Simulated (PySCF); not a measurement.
Atomic charges against the basis set

Species: C6H6O2.
Bonds: C1–C2, C2–O3 (double), C2–C4, C4–C5 (aromatic), C5–C6 (aromatic), C6–O7 (aromatic), O7–C8 (aromatic), C4–C8 (aromatic). Hydrogens: H9, H10, H11 on C1; H12 on C5; H13 on C6; H14 on C8.

PBE0 throughout (PySCF), one geometry, spherical d and f functions. Geometry: PBE0-D3(BJ)/def2-SVP, one conformer, isolated molecule. The first 7 of 12 kinds of atom are listed.

Mulliken charges (e):

```json
{"basis": "STO-3G", "functions": "46", "C1": "-0.258", "C2": "+0.160", "O3": "-0.196", "C4": "-0.062", "C5": "-0.122", "C6": "-0.001", "O7": "-0.125"}
{"basis": "pcSseg-0", "functions": "84", "C1": "-0.654", "C2": "+0.375", "O3": "-0.480", "C4": "-0.345", "C5": "-0.211", "C6": "+0.107", "O7": "-0.616"}
{"basis": "6-31G", "functions": "84", "C1": "-0.571", "C2": "+0.336", "O3": "-0.411", "C4": "-0.144", "C5": "-0.149", "C6": "+0.042", "O7": "-0.472"}
{"basis": "6-31G*", "functions": "124", "C1": "-0.634", "C2": "+0.409", "O3": "-0.431", "C4": "-0.059", "C5": "-0.245", "C6": "+0.048", "O7": "-0.390"}
{"basis": "cc-pVDZ", "functions": "142", "C1": "-0.066", "C2": "+0.037", "O3": "-0.220", "C4": "-0.076", "C5": "-0.101", "C6": "+0.123", "O7": "-0.158"}
{"basis": "def2-SVP", "functions": "142", "C1": "-0.058", "C2": "+0.067", "O3": "-0.223", "C4": "-0.114", "C5": "-0.063", "C6": "+0.127", "O7": "-0.216"}
{"basis": "pcSseg-1", "functions": "166", "C1": "-0.278", "C2": "+0.278", "O3": "-0.366", "C4": "-0.337", "C5": "-0.165", "C6": "+0.178", "O7": "-0.350"}
{"basis": "aug-cc-pVDZ", "functions": "238", "C1": "+0.294", "C2": "+0.290", "O3": "-0.660", "C4": "+1.042", "C5": "+0.850", "C6": "+0.199", "O7": "-0.524"}
{"basis": "6-311+G(2d,p)", "functions": "252", "C1": "-0.677", "C2": "+0.252", "O3": "-0.472", "C4": "+0.737", "C5": "-0.384", "C6": "-0.030", "O7": "-0.254"}
{"basis": "def2-TZVP", "functions": "284", "C1": "-0.373", "C2": "+0.176", "O3": "-0.307", "C4": "+0.044", "C5": "-0.251", "C6": "+0.004", "O7": "-0.167"}
{"basis": "cc-pVTZ", "functions": "324", "C1": "-0.308", "C2": "+0.214", "O3": "-0.279", "C4": "-0.017", "C5": "-0.221", "C6": "-0.014", "O7": "-0.114"}
```

IAO charges (e):

```json
{"basis": "STO-3G", "functions": "46", "C1": "-0.435", "C2": "+0.184", "O3": "-0.186", "C4": "-0.117", "C5": "-0.189", "C6": "-0.043", "O7": "-0.082"}
{"basis": "pcSseg-0", "functions": "84", "C1": "-0.481", "C2": "+0.337", "O3": "-0.384", "C4": "-0.131", "C5": "-0.215", "C6": "-0.003", "O7": "-0.200"}
{"basis": "6-31G", "functions": "84", "C1": "-0.486", "C2": "+0.347", "O3": "-0.401", "C4": "-0.117", "C5": "-0.216", "C6": "-0.014", "O7": "-0.201"}
{"basis": "6-31G*", "functions": "124", "C1": "-0.472", "C2": "+0.380", "O3": "-0.421", "C4": "-0.125", "C5": "-0.214", "C6": "+0.009", "O7": "-0.214"}
{"basis": "cc-pVDZ", "functions": "142", "C1": "-0.473", "C2": "+0.379", "O3": "-0.416", "C4": "-0.126", "C5": "-0.219", "C6": "+0.006", "O7": "-0.209"}
{"basis": "def2-SVP", "functions": "142", "C1": "-0.462", "C2": "+0.375", "O3": "-0.415", "C4": "-0.126", "C5": "-0.214", "C6": "+0.010", "O7": "-0.208"}
{"basis": "pcSseg-1", "functions": "166", "C1": "-0.469", "C2": "+0.383", "O3": "-0.428", "C4": "-0.130", "C5": "-0.219", "C6": "+0.006", "O7": "-0.215"}
{"basis": "aug-cc-pVDZ", "functions": "238", "C1": "-0.481", "C2": "+0.388", "O3": "-0.438", "C4": "-0.126", "C5": "-0.223", "C6": "+0.004", "O7": "-0.215"}
{"basis": "6-311+G(2d,p)", "functions": "252", "C1": "-0.483", "C2": "+0.389", "O3": "-0.439", "C4": "-0.127", "C5": "-0.223", "C6": "+0.005", "O7": "-0.217"}
{"basis": "def2-TZVP", "functions": "284", "C1": "-0.483", "C2": "+0.391", "O3": "-0.438", "C4": "-0.128", "C5": "-0.223", "C6": "+0.007", "O7": "-0.218"}
{"basis": "cc-pVTZ", "functions": "324", "C1": "-0.485", "C2": "+0.390", "O3": "-0.434", "C4": "-0.127", "C5": "-0.223", "C6": "+0.006", "O7": "-0.217"}
```

Hirshfeld charges (e):

| basis | functions | C1 | C2 | O3 | C4 | C5 | C6 | O7 |
| --- | --- | --- | --- | --- | --- | --- | --- | --- |
| STO-3G | 46 | -0.052 | +0.119 | -0.158 | -0.063 | -0.069 | +0.006 | -0.011 |
| pcSseg-0 | 84 | -0.112 | +0.159 | -0.236 | -0.064 | -0.087 | +0.007 | -0.044 |
| 6-31G | 84 | -0.106 | +0.159 | -0.253 | -0.057 | -0.084 | +0.007 | -0.065 |
| 6-31G* | 124 | -0.104 | +0.156 | -0.257 | -0.054 | -0.084 | +0.007 | -0.057 |
| cc-pVDZ | 142 | -0.118 | +0.152 | -0.235 | -0.058 | -0.086 | +0.005 | -0.036 |
| def2-SVP | 142 | -0.121 | +0.159 | -0.242 | -0.058 | -0.086 | +0.007 | -0.042 |
| pcSseg-1 | 166 | -0.122 | +0.156 | -0.246 | -0.057 | -0.085 | +0.009 | -0.053 |
| aug-cc-pVDZ | 238 | -0.129 | +0.151 | -0.248 | -0.058 | -0.085 | +0.009 | -0.061 |
| 6-311+G(2d,p) | 252 | -0.120 | +0.148 | -0.251 | -0.060 | -0.084 | +0.009 | -0.063 |
| def2-TZVP | 284 | -0.124 | +0.151 | -0.250 | -0.057 | -0.085 | +0.008 | -0.058 |
| cc-pVTZ | 324 | -0.126 | +0.153 | -0.246 | -0.056 | -0.085 | +0.007 | -0.052 |

ESP-fitted charges (e):

| basis | functions | C1 | C2 | O3 | C4 | C5 | C6 | O7 |
| --- | --- | --- | --- | --- | --- | --- | --- | --- |
| STO-3G | 46 | -0.495 | +0.481 | -0.333 | -0.100 | -0.259 | +0.080 | -0.130 |
| pcSseg-0 | 84 | -0.674 | +0.734 | -0.546 | -0.179 | -0.373 | +0.109 | -0.281 |
| 6-31G | 84 | -0.536 | +0.659 | -0.541 | -0.115 | -0.361 | +0.106 | -0.271 |
| 6-31G* | 124 | -0.574 | +0.618 | -0.487 | -0.113 | -0.292 | -0.008 | -0.141 |
| cc-pVDZ | 142 | -0.535 | +0.605 | -0.471 | -0.141 | -0.281 | -0.018 | -0.119 |
| def2-SVP | 142 | -0.521 | +0.619 | -0.492 | -0.133 | -0.307 | +0.021 | -0.154 |
| pcSseg-1 | 166 | -0.555 | +0.644 | -0.516 | -0.133 | -0.328 | +0.010 | -0.160 |
| aug-cc-pVDZ | 238 | -0.545 | +0.628 | -0.527 | -0.064 | -0.343 | +0.007 | -0.145 |
| 6-311+G(2d,p) | 252 | -0.571 | +0.626 | -0.525 | -0.054 | -0.331 | -0.025 | -0.131 |
| def2-TZVP | 284 | -0.565 | +0.622 | -0.516 | -0.063 | -0.323 | -0.018 | -0.128 |
| cc-pVTZ | 324 | -0.552 | +0.605 | -0.500 | -0.074 | -0.310 | -0.020 | -0.124 |

Task: Which scheme is steadiest as the basis changes?

Result: Largest range over the bases for any column: Hirshfeld 0.10 e, IAO 0.25 e, ESP-fitted 0.25 e, Mulliken 1.39 e. Hirshfeld charges move least and Mulliken charges most, counted in e. Without the minimal STO-3G basis the ranges are Hirshfeld 0.03, IAO 0.05, ESP-fitted 0.16, Mulliken 1.39 e.

Task: How much do the charges still move between the two largest bases, def2-TZVP and cc-pVTZ?

Result: At most, over all atoms: Mulliken 0.065 e, IAO 0.003 e, Hirshfeld 0.006 e, ESP-fitted 0.017 e.

Task: What do the same runs give for the total energy, the frontier levels and the dipole moment?

Result: 
| basis | energy (Eh) | HOMO (eV) | LUMO (eV) | μ (D) |
| --- | --- | --- | --- | --- |
| STO-3G | -377.3718 | -4.11 | 1.96 | 1.88 |
| pcSseg-0 | -381.3451 | -7.38 | -1.27 | 3.30 |
| 6-31G | -382.1134 | -7.07 | -1.05 | 3.31 |
| 6-31G* | -382.2320 | -6.81 | -0.87 | 3.03 |
| cc-pVDZ | -382.2664 | -6.91 | -0.97 | 2.92 |
| def2-SVP | -381.9607 | -7.04 | -1.08 | 3.02 |
| pcSseg-1 | -382.1972 | -7.13 | -1.22 | 3.17 |
| aug-cc-pVDZ | -382.2884 | -7.07 | -1.31 | 3.19 |
| 6-311+G(2d,p) | -382.3480 | -7.08 | -1.32 | 3.22 |
| def2-TZVP | -382.3820 | -7.05 | -1.23 | 3.15 |
| cc-pVTZ | -382.3695 | -7.02 | -1.17 | 3.09 |

The dipole is fixed by the density alone, so its range of 1.43 D shows that the density itself changes with the basis, not only its division among atoms.

Timing: 11 timed runs behind this (inputs of 14 atoms) took 3.5 to 40 s of wall time each (median 12 s), on one thread (processor not recorded). Of these: PBE0/STO-3G NMR shielding, 3.5 s; PBE0/6-31G NMR shielding, 7.3 s; PBE0/6-31G* NMR shielding, 11 s; PBE0/pcSseg-1 NMR shielding, 20 s; PBE0/6-311+G(2d,p) NMR shielding, 32 s; PBE0/cc-pVTZ NMR shielding, 40 s. This isn't a like-for-like benchmark.
